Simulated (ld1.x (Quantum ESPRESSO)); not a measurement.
# Transferability test, ultrasoft potential for rubidium (Rb)

- Element: rubidium
- Generator: ld1.x (Quantum ESPRESSO) 7.5
- Type: ultrasoft
- Functional: PBEsol
- Relativity: scalar-relativistic
- Frozen core: [Ar] 3d10
- Valence charge: 9
- Reference configuration: 4s2 4p6 5s1 5p0
- Partial waves: 4s (bound): rcut 1.90, rcutus 2.20 bohr; 5s (bound): rcut 1.90, rcutus 2.20 bohr; 4p (bound): rcut 2.45, rcutus 2.60 bohr; 5p (bound, empty): rcut 2.45, rcutus 2.60 bohr; 4d channel at 0.2 Ry: rcut 1.50, rcutus 1.95 bohr
- Local potential: all-electron potential smoothed inside 2.55 bohr (lloc = -2)
- Core correction: Bessel-smoothed model core, default radius (core density twice the valence density)
- Augmentation charge: built from norm-conserving waves at rcut, not smoothed further

Energies are relative to the spin-unpolarised reference configuration 4s2 4p6 5s1 5p0; without spin polarisation the order of configurations can differ from experiment.

```csv
valence configuration,charge,ΔE all-electron (eV),error AE − PS (meV)
4s2 4p6 5s0 5p0,+1,4.069,+444
4s2 4p6 5s0.5 5p0,+0.5,1.561,+147
4s2 4p6 5s0 5p1,0,1.492,+277
4s1 4p6 5s1 5p0,+1,37.739,-769
4s2 4p5 5s1 5p0,+1,21.149,-702
```

Levels in the configuration 4s2 4p6 5s0 5p0:

```json
{"level": "4s", "all-electron (eV)": "-37.620", "pseudo (eV)": "-37.591"}
{"level": "4p", "all-electron (eV)": "-21.641", "pseudo (eV)": "-21.599"}
```

A Bessel basis up to 400 Ry misses an occupied level by 0.48 Ry, so cutoffs and ghosts were not judged. The potential misses its own reference levels by up to 0.6 eV.

Timing: the calculation behind this took 2.9 s of wall time on one thread (processor not recorded).
